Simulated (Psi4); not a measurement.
F₆Ir (SMILES [F][Ir]([F])([F])([F])([F])[F]), quartet (typed; the unrestricted solution is spin-contaminated), at a GFN2-xTB geometry (such geometries of metal compounds can be far from the true shape) (core potentials on Ir), with bond 4-1 at 1.5 times its length.

Psi4 was given this input:
```
memory 2 GB

molecule {
0 4
  Ir   -0.00000000   -0.00000000   -0.00000000
  F     1.12482992   -0.44500667   -1.40311054
  F    -1.12482992    0.44500667    1.40311054
  F    -1.74311130    1.22316432   -1.78533333
  F    -0.90351186   -1.60281454   -0.21597302
  F     0.90351186    1.60281454    0.21597302
  F     1.16207420   -0.81544288    1.19022222
}

set basis def2-svp
set reference uhf
set stability_analysis check
set scf_type pk

energy('scf')
print_variables()
```

Task: Predict the <S^2> from HF/def2-SVP (Psi4).

Result: 3.856

Task: What is the computed number of basis functions (HF/def2-SVP)?

Result: 116

The stability check gave a negative eigenvalue (-0.238), so the SCF converged on an unstable solution and a lower one exists. The <S^2> belongs to this unstable solution, not to the ground state.
